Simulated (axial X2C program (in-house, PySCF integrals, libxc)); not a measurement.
## NoSH: the levels of the configuration f13 s1 d(πδ)1

Computed with an axial X2C code built on PySCF integrals: two-component X2C with atomic mean-field Coulomb and Gaunt terms, basis No dyall-v3z, S dyall-av3z, H dyall-v3z (cores contracted in-house). Orbitals come from Hartree–Fock averaged over the configuration No f13 s1 d(πδ)1; CI then distributes these electrons over the f, s, d(πδ) shells of No, the count in the first shell held.

No–S–H held linear, bonds 2.530 and 1.340 Å (the second held) (near the minimum of the configuration average).

Active spinors (ω > 0):

| shell | ω | ε (eV) | character |
| --- | --- | --- | --- |
| f | 5/2 | -20.76 | 100% No f |
| f | 3/2 | -20.71 | 100% No f |
| f | 1/2 | -20.64 | 99% No f |
| f | 7/2 | -18.18 | 100% No f |
| f | 5/2 | -18.18 | 100% No f |
| f | 3/2 | -18.11 | 100% No f |
| f | 1/2 | -18.09 | 99% No f |
| s | 1/2 | -3.78 | 66% No s, 15% No p, 8% S p |
| d(πδ) | 1/2 | 0.93 | 55% No d, 41% No p |
| d(πδ) | 3/2 | 1.43 | 61% No d, 34% No p |
| d(πδ) | 3/2 | 1.79 | 96% No d |
| d(πδ) | 5/2 | 1.90 | 97% No d |

Lowest levels of this model:

```json
{"Ω": "1/2", "energy (cm⁻¹)": "0", "g∥": "1.14", "μ (D)": "-1.72", "configuration": "93% f13 s2 + 6% f13 d(πδ)2"}
{"Ω": "3/2", "energy (cm⁻¹)": "149", "g∥": "3.45", "μ (D)": "-1.76", "configuration": "93% f13 s2 + 6% f13 d(πδ)2"}
{"Ω": "5/2", "energy (cm⁻¹)": "599", "g∥": "5.73", "μ (D)": "-1.87", "configuration": "93% f13 s2 + 6% f13 d(πδ)2"}
{"Ω": "7/2", "energy (cm⁻¹)": "971", "g∥": "8.00", "μ (D)": "-2.01", "configuration": "93% f13 s2 + 5% f13 d(πδ)2"}
{"Ω": "1/2", "energy (cm⁻¹)": "11259", "g∥": "1.30", "μ (D)": "-0.83", "configuration": "99% f13 s1 d(πδ)1"}
{"Ω": "3/2", "energy (cm⁻¹)": "11936", "g∥": "3.90", "μ (D)": "-0.92", "configuration": "99% f13 s1 d(πδ)1"}
{"Ω": "5/2", "energy (cm⁻¹)": "13152", "g∥": "6.52", "μ (D)": "-1.23", "configuration": "99% f13 s1 d(πδ)1"}
{"Ω": "1/2", "energy (cm⁻¹)": "13575", "g∥": "1.18", "μ (D)": "-0.62", "configuration": "99% f13 s1 d(πδ)1"}
{"Ω": "3/2", "energy (cm⁻¹)": "13816", "g∥": "3.53", "μ (D)": "-0.70", "configuration": "99% f13 s1 d(πδ)1"}
{"Ω": "5/2", "energy (cm⁻¹)": "14295", "g∥": "5.97", "μ (D)": "-0.91", "configuration": "99% f13 s1 d(πδ)1"}
{"Ω": "7/2", "energy (cm⁻¹)": "14736", "g∥": "7.96", "μ (D)": "-0.88", "configuration": "99% f13 s1 d(πδ)1"}
{"Ω": "7/2", "energy (cm⁻¹)": "15630", "g∥": "8.28", "μ (D)": "-0.64", "configuration": "99% f13 s1 d(πδ)1"}
{"Ω": "9/2", "energy (cm⁻¹)": "15956", "g∥": "10.24", "μ (D)": "-1.44", "configuration": "99% f13 s1 d(πδ)1"}
{"Ω": "1/2", "energy (cm⁻¹)": "15967", "g∥": "1.16", "μ (D)": "-0.81", "configuration": "99% f13 s1 d(πδ)1"}
{"Ω": "3/2", "energy (cm⁻¹)": "16279", "g∥": "3.49", "μ (D)": "-1.05", "configuration": "99% f13 s1 d(πδ)1"}
{"Ω": "5/2", "energy (cm⁻¹)": "16441", "g∥": "6.69", "μ (D)": "-2.30", "configuration": "99% f13 s1 d(πδ)1"}
{"Ω": "9/2", "energy (cm⁻¹)": "17304", "g∥": "8.47", "μ (D)": "-3.69", "configuration": "100% f13 s1 d(πδ)1"}
{"Ω": "11/2", "energy (cm⁻¹)": "17346", "g∥": "12.30", "μ (D)": "-3.37", "configuration": "100% f13 s1 d(πδ)1"}
```

g∥ is the magnitude of 2⟨Lz + ge Sz⟩ for the +Ω component. μ is positive if the H end is positive.

Problem. From Ω and g∥ of the lowest level, whose 2⟨Lz + ge Sz⟩ is positive, find ⟨Sz⟩ and ⟨Lz⟩ (ge = 2.0023).

Solution. Ω = ⟨Lz⟩ + ⟨Sz⟩ = 1/2 and ⟨Lz⟩ + ge⟨Sz⟩ = 0.570, so ⟨Sz⟩ = 0.07 and ⟨Lz⟩ = 0.43.

Occupations of the active spinors in the lowest level by ω, shell by shell in order of energy: -7/2: 1.00; -5/2: 1.00 1.00 0.01; -3/2: 1.00 1.00 0.01 0.01; -1/2: 1.00 0.01 0.94 0.04; 1/2: 1.00 1.00 0.93 0.04; 3/2: 1.00 1.00 0.01 0.01; 5/2: 1.00 1.00 0.01; 7/2: 1.00. The leading determinant has weight 0.93 among 81.

This point took 5.3 s on 1 thread of Arm Neoverse V2, on a shared host.

There is no dynamic correlation: spin–orbit spacings and, for f shells, spacings inside one term are the most reliable numbers, splittings between terms come out too wide, and energies between configurations are not reliable, so the lowest level need not be the ground state of the molecule. The lowest levels belong to f13 s2, not to the averaged configuration, so orbitals and distance suit them less well. With the count in the first shell held, other counts are excluded: this configuration can lie several eV above the ground configuration of the molecule. At most 4 roots were kept for each Ω > 0 (twice that for Ω = 0) within 2.2 eV of the lowest, so higher up levels can be missing between those listed; levels with Ω > 0 are doubly degenerate and listed once, Ω = 0 levels singly. Some active spinors are only partly of the character that their shell is named for, so the shell names and counts are nominal. The molecule was held linear; bending was not examined. Hydrosulfides and their kin are strongly bent in nature, so this linear model does not describe the real molecule.
